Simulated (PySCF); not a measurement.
Some computed properties have been withheld. Give your best values.

Species: C5H12GeOS.
InChI=1S/C5H12GeOS/c6-7-5-3-1-2-4-8-5/h5H,1-4H2,6H3/t5-/m0/s1

```json
{"property": "point group", "level": "PBE0-D3(BJ)/def2-SVP", "value": "C1"}
{"property": "rotational constants A, B, C", "level": "PBE0-D3(BJ)/def2-SVP", "value": "?"}
{"property": "dipole moment", "level": "PBE0/def2-SVPD", "value": "1.83 D"}
{"property": "HOMO energy", "level": "PBE0/def2-SVPD", "value": "-6.34 eV"}
{"property": "LUMO energy", "level": "PBE0/def2-SVPD", "value": "?"}
{"property": "lowest singlet excitation", "level": "TDDFT PBE0/def2-SVPD", "value": "5.02 eV (247 nm, f = 0.003)"}
{"property": "strongest line among the 10 lowest singlet transitions", "level": "TDDFT PBE0/def2-SVPD", "value": "?"}
{"property": "lowest triplet excitation (Tamm–Dancoff)", "level": "TDA PBE0/def2-SVPD", "value": "4.65 eV"}
{"property": "static isotropic polarisability", "level": "PBE0/def2-SVPD", "value": "113.7 au"}
{"property": "vertical ionisation energy", "level": "ΔSCF PBE0/def2-SVPD", "value": "?"}
{"property": "electronic spatial extent ⟨r²⟩ about the centre of nuclear charge", "level": "PBE0/def2-SVPD", "value": "2120 bohr²"}
{"property": "13C chemical shifts (computed TMS as zero) by class", "level": "GIAO KT2/pcSseg-1", "value": "91.1 (1 C), 42.0 (1 C), 37.2 (1 C), 30.5 (1 C), 30.3 (1 C) ppm"}
{"property": "1H chemical shifts (computed TMS as zero) by class", "level": "GIAO KT2/pcSseg-1", "value": "?"}
{"property": "isotropic shieldings of nuclei other than C and H, by class", "level": "GIAO KT2/pcSseg-1", "value": "257 (1 O), 446 (1 S), 1401 (1 Ge) ppm"}
```

The electronic properties come from PySCF, for the isolated species, density fitting. Geometry: PBE0-D3(BJ)/def2-SVP, one conformer, isolated molecule. The calculation is non-relativistic and has no spin–orbit coupling, an omission that weighs most on germanium. Atoms bound to Ge lack the heavy atom's spin–orbit term in their shielding, so their NMR values are less reliable. NMR classes are plain means over equivalent atoms (diastereotopic ones count apart unless rotation or inversion swaps them), as if these changed places fast; in this geometry the members of some classes differ.

The LUMO energy?

-0.05 eV.

What is the strongest line among the 10 lowest singlet transitions?

S6 at 6.35 eV (195 nm, f = 0.032).

The rotational constants A, B, C?

2.869, 0.575, 0.504 GHz.

Give the vertical ionisation energy.

8.26 eV.

What are the 1H chemical shifts (computed TMS as zero) by class?

5.21 (3 H), 4.74 (1 H), 2.66 (1 H), 2.55 (1 H), 2.16 (1 H), 1.89 (1 H), 1.68 (1 H), 1.62 (1 H), 1.34 (1 H), 1.25 (1 H) ppm.

The rotational constants make it an asymmetric top with κ = (2B − A − C)/(A − C) = -0.94, nearer the prolate limit (−1). The dipole matches unit charges of opposite sign 0.38 Å apart (1 e·Å = 4.8032 D). The polarisability is 16.85 Å³ as a volume (1 au = 0.148185 Å³), or 1.16 au for each of the 98 electrons.

For the NMR shielding job (KT2/pcSseg-1), hardware: one thread, Arm Neoverse N1 (aarch64), shared host. Cost: 1.9 min, 0.91 GiB resident at most.
